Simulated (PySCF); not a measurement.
Si5H9Br

The system: Si5H9Br, a small molecule; neutral, singlet. The structure was relaxed in the gas phase by PBE0-D3(BJ)/def2-SVP. No frequency run checks that it is a minimum.

SMILES: Br[SiH]1[SiH2][SiH2][SiH2][SiH2]1

Coordinates in Å:
```
Si1    -1.963    0.311    0.383
Si2    -0.807   -1.735    0.201
Si3     1.499   -1.199    0.139
Si4     1.633    1.151    0.295
Si5    -0.421    1.722   -0.673
Br6    -0.255    0.801   -2.734
H7     -2.134    0.697    1.821
H8     -3.292    0.308   -0.301
H9     -1.107   -2.623    1.368
H10    -1.218   -2.433   -1.055
H11     2.109   -1.649   -1.149
H12     2.224   -1.856    1.272
H13     2.787    1.732   -0.452
H14     1.684    1.587    1.728
H15    -0.760    3.166   -0.832
```

Shieldings: GIAO PBE0/pcSseg-1. Shifts are against computed references at the same level: H TMS (σ 31.27 ppm), Si TMS (σ 352.0 ppm). Core levels by delta-SCF with SCAN, pcX-2 on the ionised atom and pcseg-1 elsewhere, spin-free X2C (2p3/2 is the spin-free 2p value less a third of a first-order spin-orbit splitting); from the vacuum level, for chosen atoms.

Task: Give the NMR and core-level values of the distinct atoms.

Result: 
| atoms | bonded to | σ (ppm) | δ (ppm) | core level (eV) |
| --- | --- | --- | --- | --- |
| Si1 Si4 | 2 Si + 2 H | 455.2 | -103.2 | 2p3/2 106.20 |
| Si2 Si3 | 2 Si + 2 H | 464.9 | -112.9 | 2p3/2 106.14 |
| Si5 | 1 Br + 2 Si + 1 H | 357.7 | -5.7 | 2p3/2 106.88 |
| Br6 | 1 Si | 2815.1 | - | - |
| H7 H14 | 1 Si | 27.75 | 3.52 | - |
| H8 H13 | 1 Si | 27.46 | 3.81 | - |
| H9 H12 | 1 Si | 27.62 | 3.65 | - |
| H10 H11 | 1 Si | 27.44 | 3.83 | - |
| H15 | 1 Si | 25.53 | 5.74 | - |

Values are those of this one static structure; atoms that internal rotation interchanges would show their mean in an NMR spectrum.

Task: Which of Si2, Si4, Si5 holds its core electrons tightest, and by how much against the loosest?

Result: Si5 (bonded to 1 Br + 2 Si + 1 H), by 0.74 eV over Si2 (bonded to 2 Si + 2 H).

Task: By CAM-B3LYP/def2-SVPD (TDDFT singlets, Tamm-Dancoff triplets, ionisation by delta-SCF), where does absorption start, and what does vertical ionisation take?

Result: The first singlet with intensity lies at 5.79 eV (f 0.006); what lies below it is dark. The lowest singlet lies at 5.15 eV (f 0.000), the strongest of the first 6 at 6.37 eV (f 0.014), the lowest triplet at 4.73 eV; vertical ionisation takes 9.20 eV.

Shieldings and excitations lack spin-orbit coupling, which matters at and next to atoms heavier than Zn.

The 3 runs behind this took 6.7 min in all, one thread each of Arm Neoverse V1 on a shared host, launched as `OMP_NUM_THREADS=1 python cluster_run.py task.json out`.
